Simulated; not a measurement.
Dispersion coefficients C6 (hartree bohr^6) between ground-configuration atoms and ions, from the Casimir-Polder integral (3/pi) of alpha_A(iw) alpha_B(iw). Calculated with a radial shooting solver on a logarithmic mesh with Libxc functionals: scalar-relativistic Kohn-Sham, LDA (Slater exchange, Perdew-Wang correlation), spin-polarised, spherical densities, finite nucleus; open shells are filled with parallel spins first (spin-orbit coupling, left out, can overturn this in heavy ions); Fermi nuclear charge, rms radius of each element as measured or else 0.836 A^(1/3) + 0.57 fm. Response by self-consistent Sternheimer equations with the Hartree and adiabatic LDA kernel, the relativistic mass of each level held fixed and spin-orbit coupling left out. For heavy and open-shell atoms this level of theory can miss by tens of per cent.

\begin{tabular}{lrrrrrrrrr}
C6 & Au & Tl+ & Bh & He+ & P+ & Li & Ti & N+ & Ho \\ \hline
Au & 317.4 &  &  &  &  &  &  &  &  \\
Tl+ & 219.6 & 155.7 &  &  &  &  &  &  &  \\
Bh & 458.2 & 313.9 & 663.9 &  &  &  &  &  &  \\
He+ & 5.480 & 4.113 & 7.626 & 0.1251 &  &  &  &  &  \\
P+ & 151.7 & 105.5 & 219.1 & 2.606 & 73.68 &  &  &  &  \\
Li & 446.4 & 271.7 & 668.2 & 5.127 & 200.3 & 1142 &  &  &  \\
Ti & 535.7 & 345.6 & 790.9 & 7.335 & 249.8 & 1030 & 1075 &  &  \\
N+ & 50.01 & 35.97 & 71.09 & 0.9774 & 24.18 & 57.02 & 75.35 & 8.402 &  \\
Ho & 717.3 & 460.6 & 1060 & 9.777 & 332.0 & 1436 & 1463 & 100.1 & 1999 \\
\end{tabular}

Static polarisabilities (bohr^3): Au ([Xe] 4f14 5d10 6s1) 34.24, Tl+ ([Hg]) 19.33, Bh ([Rn] 5f14 6d5 7s2) 51.93, He+ (1s1) 0.3265, P+ ([Ne] 3s2 3p2) 14.35, Li ([He] 2s1) 143.6, Ti ([Ar] 3d2 4s2) 95.56, N+ ([He] 2s2 2p2) 3.884, Ho ([Xe] 4f11 6s2) 140.1. The combination rule 2 Ca Cb / ((alpha_b/alpha_a) Ca + (alpha_a/alpha_b) Cb) gives 6.677 for He+-Ti, against 7.335 from the integral.

Timing: 9 timed runs behind this took 0.08 to 3.1 s of wall time each (median 0.8 s), on one thread (processor not recorded).
